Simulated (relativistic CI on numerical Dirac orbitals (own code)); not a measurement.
Fr XXVI: computed level list

Calculated at this level of theory: Dirac-Coulomb-Breit CI, separate exchange-only KLI orbitals for each configuration, model QED, unscaled Slater integrals (own radial code, finite nucleus).

Configurations in the expansion (outside the closed core [Kr] 4d10): 4f14 5s2, 4f14 5s 5p, 4f14 5s 5d, 4f13 5s2 5p, 4f14 5s 5f, 4f14 5p 5d, 4f14 5s 5g, 4f13 5s2 5d, 4f14 5s 6s, 4f14 5s 6p, 4f14 5p 5g, 4f14 5d 5f, 4f13 5s2 5f, 4f13 5s2 6s, 4f14 5s 6d, 4f13 5s2 6p, 4f14 5p2, 4f13 5p3, 4f13 5p2 5d, 4f14 5d2, 4f13 5p 5d2, 4f13 5d3, 4f14 5f2, 4f13 5p 5f2, 4f13 5d 5f2, 4f14 5p 5f, 4f13 5p2 5f, 4f13 5p 5d 5f, 4f14 5g2, 4f13 5p 5g2, 4f13 5d 5g2, 4f14 5d 5g, 4f13 5p 5d 5g, 4f13 5d2 5g. Double excitations out of closed p, d and f shells are left out; levels of such configurations are missing from the list, as are those of other unlisted configurations, and high levels can miss mixing partners. These lack a partner that the ground configuration has and come out too high: 4f13 5s2 6s, 4f13 5s2 6p, 4f13 5s2 5f.

```csv
No.,Configuration,Term,J,E (cm⁻¹),%,Next component (%),Landé g
1,4f14 5s2,1S,0,0,99,1 4f14 5p2 1S,
2,4f14 5s 5p,3P°,0,407043,100,,
3,4f14 5s 5p,3P°,1,440574,78,22 1P°,1.386
4,4f14 5s 5p,3P°,2,799768,100,,1.499
5,4f14 5s 5p,1P°,1,879704,77,22 3P°,1.110
6,4f14 5p2,3P,0,931806,71,28 1S,
7,4f13 5s2 5p,3D,3,1103984,59,27 3F,1.211
8,4f13 5s2 5p,3G,4,1107951,43,33 1G,1.075
9,4f13 5s2 5p,3G,3,1166233,76,17 1F,0.814
10,4f13 5s2 5p,3F,2,1175577,41,33 1D,0.899
11,4f14 5p2,3P,1,1291041,100,,1.499
12,4f14 5p2,1D,2,1298140,63,33 3P,1.164
13,4f13 5s2 5p,3G,5,1494227,99,,1.197
14,4f13 5s2 5p,1D,2,1497830,50,48 3D,1.073
15,4f13 5s2 5p,1F,3,1507133,43,37 3D,1.132
16,4f13 5s2 5p,3F,4,1516735,72,25 1G,1.178
17,4f13 5s2 5p,3D,1,1543002,75,24 4f14 5s 5d 3D,0.494
18,4f14 5s 5d,3D,1,1559919,76,24 4f13 5s2 5p 3D,0.496
19,4f13 5s2 5p,3G,4,1561397,53,41 1G,1.036
20,4f14 5s 5d,3D,2,1563762,49,21 4f13 5s2 5p 3F,1.035
21,4f13 5s2 5p,3F,2,1573989,36,28 4f14 5s 5d 3D,0.960
22,4f13 5s2 5p,3F,3,1577092,49,27 1F,0.993
23,4f14 5s 5d,3D,3,1627753,100,,1.332
24,4f14 5s 5d,1D,2,1636232,42,31 4f14 5p2 3P,1.186
25,4f14 5s 5d,1D,2,1728412,35,32 4f14 5p2 3P,1.162
26,4f14 5p2,1S,0,1735819,71,29 3P,
27,4f14 5p 5d,3F°,2,1992258,76,19 1D°,0.754
28,4f14 5p 5d,3D°,1,2065170,54,27 1P°,0.819
29,4f14 5p 5d,3F°,3,2102144,58,22 1F°,1.111
30,4f14 5p 5d,3P°,2,2103831,47,32 3D°,1.277
```

Energies count from the lowest computed level; ° marks odd parity.

The mean weight of the leading LS term, summed over parents, in these 30 levels is 66 %, and that of the leading jj configuration (from the same eigenvectors) 92 %, so jj coupling describes them better and the LS labels are nominal.

At this charge energies of transitions that change n are usually good to better than 1 %, and those within a shell (Δn = 0) to a few per cent.

LS names give the leading component of a level, which can be under half, so a name can repeat, a term be missing and a line seem to break the LS rules.

Timing: the calculation behind this took 28 s of wall time on one thread of Arm Neoverse N1. The host was shared with other jobs.
